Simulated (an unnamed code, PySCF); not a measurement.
Species: C₃H₆O, charge 0, singlet. C3H6O (SMILES CCC=O).
B3LYP-D3(BJ)/def2-TZVP minimum from the unnamed code:
```xyz
10

C     -1.5238     0.0613     0.0765
C     -0.3288    -0.3284    -0.7795
C      1.0078    -0.0772    -0.1359
O      1.1675     0.3908     0.9614
H     -1.5255    -0.4909     1.0163
H     -1.4953     1.1225     0.3239
H     -2.4572    -0.1461    -0.4476
H     -0.3236     0.2053    -1.7384
H     -0.3534    -1.3908    -1.0534
H      1.8839    -0.3607    -0.7585
```

Total energies in hartree (unnamed code). Radicals and triplets start from unrestricted determinants; spin-orbit coupling is neglected. Cores are frozen in correlated methods. No relativity. For partners of very few electrons the exact lower level stands in for a higher one.

```csv
species,HF/cc-pVTZ,CCSD(T)/cc-pVTZ,HF/cc-pVQZ,CCSD(T)/cc-pVQZ,CCSD(T)/cc-pVDZ,CCSDT(Q)/cc-pVDZ
1: C3H6O (SMILES CCC=O),-192.02369,-192.82682,-192.03727,-192.88522,-192.62813,-192.63054
2: C (triplet),-37.69157,-37.78076,-37.69331,-37.78654,-37.76038,-37.76071
3: O (triplet),-74.81176,-74.97396,-74.81729,-74.99357,-74.90995,-74.91013
4: H (doublet),-0.49981,-0.49981,-0.49995,-0.49995,-0.49928,-0.49928
```

Problem. Work out the enthalpy of formation at 298 K (by atomisation, with ideal-gas terms from PySCF's Hessian at B3LYP-D3(BJ)/def2-TZVP and the atoms' measured values of the G2/97 table; no spin-orbit terms) in kcal/mol: take Hartree-Fock from cc-pVQZ, extrapolate the CCSD(T) correlation energy as X^-3 (X = 3, 4), and add CCSDT(Q) - CCSD(T) in cc-pVDZ. The further terms named in the bracket sum to +1.47781 hartree. 1 hartree = 627.51 kcal/mol.

Solution. 
Species 1: correlation (64·(-0.84795) - 27·(-0.80313))/37 = -0.88066; step -0.00241; E1 = -192.03727 + (-0.88066) + (-0.00241) = -192.92034
Species 2: correlation (64·(-0.09323) - 27·(-0.08919))/37 = -0.09618; step -0.00033; E2 = -37.69331 + (-0.09618) + (-0.00033) = -37.78982
Species 3: correlation (64·(-0.17628) - 27·(-0.16220))/37 = -0.18655; step -0.00018; E3 = -74.81729 + (-0.18655) + (-0.00018) = -75.00402
Species 4: correlation (64·(0.00000) - 27·(0.00000))/37 = 0.00000; step +0.00000; E4 = -0.49995 + (0.00000) + (+0.00000) = -0.49995
+1·E1 -3·E2 -1·E3 -6·E4 +1.47781 = -0.06935 hartree = -43.5 kcal/mol. Measured: -44.4 kcal/mol, -185.6 kJ/mol (CRC Handbook, as tabulated in the package chemicals); atomic spin-orbit terms, which the calculations lack, would raise the computed values. The composite differs from it by +0.8 kcal/mol; core, relativistic and spin-orbit terms are not in it.
